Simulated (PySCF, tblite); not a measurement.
Isomers of C6H13NOSi. Method: GFN2-xTB as coded in tblite; computed harmonic values from a numerical Hessian at the method's own geometry, unscaled. Against measured fundamentals such values can be off by several per cent, at times by over 20. Modes of hydrogen on silicon can be 10 to 20 % off. One conformer each.

Electronic energies: PBE0/pcSseg-1 single points on the GFN2-xTB geometries (PySCF, gas phase).

| SMILES | electronic energy, lowest = 0 (kcal/mol) |
| --- | --- |
| C=NC(=C)O[SiH2]C(C)C | 12.1 |
| C/N=C\[C@H](C)C(=O)C[SiH3] | 24.1 |
| C=NC(=O)[C@@H]([SiH3])C(C)C | 20.3 |
| CC(=O)[C@H]1CCN([SiH3])C1 | 0.0 |

Q: How do GFN2-xTB zero-point energies change the relative energies?

A: 
```csv
SMILES,ZPE (kcal/mol),of it from modes above 1550 cm⁻¹,electronic (kcal/mol),"with ZPE, lowest = 0 (kcal/mol)",lowest mode (cm⁻¹),rings
CC(=O)[C@H]1CCN([SiH3])C1,111.0,54.7,0.0,0.0,24,1
C=NC(=C)O[SiH2]C(C)C,110.2,58.9,12.1,11.3,33,0
C=NC(=O)[C@@H]([SiH3])C(C)C,109.0,57.7,20.3,18.3,33,0
C/N=C\[C@H](C)C(=O)C[SiH3],108.8,57.7,24.1,21.9,12,0
```

The zero-point energies span 2.2 kcal/mol, from `C/N=C\[C@H](C)C(=O)C[SiH3]` to `CC(=O)[C@H]1CCN([SiH3])C1`. The order is unchanged.

Q: And how do the electronic energies of GFN2-xTB itself compare?

A: `CC(=O)[C@H]1CCN([SiH3])C1` 0.0; `C=NC(=C)O[SiH2]C(C)C` 19.1; `C=NC(=O)[C@@H]([SiH3])C(C)C` 33.8; `C/N=C\[C@H](C)C(=O)C[SiH3]` 38.2 kcal/mol, lowest = 0. Against the energies above, taken from the same isomer `CC(=O)[C@H]1CCN([SiH3])C1`, the largest difference is 14.1 kcal/mol.

Wall-clock times with 22 atoms in the input: PBE0/pcSseg-1 NMR shielding in PySCF (4 runs), 41 s to 3 min each. They ran on one thread of various AMD EPYC, Arm Neoverse and Intel Xeon processors. Each time covers all that its run computed. The hosts were shared with other jobs, which can slow a run.
